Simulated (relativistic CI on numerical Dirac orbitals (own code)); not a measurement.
## Ts XCIX: sensitivity of the levels to the model

Base calculation: Dirac-Coulomb-Breit CI, separate exchange-only KLI orbitals for each configuration, a model potential for QED, unscaled Slater integrals.

Configurations in the expansion (outside the closed core [Ne]): 3s2 3p6 3d, 3s2 3p5 3d2, 3s 3p6 3d2, 3s2 3p6 4s, 3s2 3p6 4p, 3s2 3p6 4d, 3s2 3p5 3d 4s, 3s2 3p6 4f, 3s2 3p5 3d 4p, 3s2 3p5 3d 4d, 3s2 3p6 5s, 3s2 3p5 3d 4f, 3s2 3p6 5p, 3s 3p6 3d 4s, 3s2 3p6 5d, 3s2 3p6 5f, 3s2 3p6 5g, 3s 3p6 3d 4p, 3s 3p6 4s2, 3s2 3p5 3d 5s, 3s2 3p6 6s, 3p6 3d3, 3p5 3d4, 3p5 3d3 4s, 3p6 3d2 4s, 3p5 3d2 4s2. Double excitations out of closed p, d and f shells are left out; levels of such configurations are missing from the list, as are those of other unlisted configurations, and high levels can miss mixing partners. These lack a partner that the ground configuration has and come out too high: 3s2 3p5 3d 4p, 3s2 3p5 3d 4d, 3s2 3p5 3d 4f, 3s2 3p5 3d 5s.

Variants: (1) valence Slater integrals scaled by 0.9; (2) one mean potential for all configurations. Shifts of the energy above 3s2 3p6 3d 2D_3/2, in eV, for the lowest level and the first level of each name with at least 55 % of one term (blank where a level changes its place among those of its configuration and J or its character, or is not in the variant):

```tsv
Level	Base	Δ(1)	Δ(2)
3s2 3p6 3d 2D_3/2	0.00	0.00	0.00
3s2 3p5 3d2 4D°_1/2	481.69	+3.68	-1.44
3s2 3p6 3d 2D_5/2	639.19	+0.01	-0.01
3s2 3p5 3d2 4G°_9/2	1101.10	+3.51	-1.44
3s2 3p5 3d2 2H°_11/2	1117.92	+1.34	-1.44
3s2 3p5 3d2 2G°_9/2	1151.62	-1.60	-1.44
3s2 3p5 3d2 2F°_5/2	1197.31	-5.92	-1.45
3s2 3p5 3d2 2P°_1/2	1207.37	-6.75	-1.45
3s2 3p5 3d2 4G°_11/2	1736.79	+2.44	-1.44
3s 3p6 3d2 4F_3/2	4677.98	+2.40	-1.45
3s2 3p5 3d2 2H°_9/2	4893.63	+0.40	-1.43
3s 3p6 3d2 4F_7/2	5310.16	+2.73	-1.44
3s 3p6 3d2 4F_5/2	5316.00	+2.24	-1.44
3s 3p6 3d2 4P_3/2	5329.76	+1.20	-1.44
```

At this charge energies of transitions that change n are usually good to better than 1 %, and those within a shell (Δn = 0) to a few per cent.

Ionisation energy from the two ground configurations alone: base 16477 eV.

LS names give the leading component of a level, which can be under half, so a name can repeat, a term be missing and a line seem to break the LS rules.

Timing: 3 timed runs behind this needed 1.7 to 2.1 s of wall time each, on one thread of Arm Neoverse V1. The hosts were shared, so the times are rough.
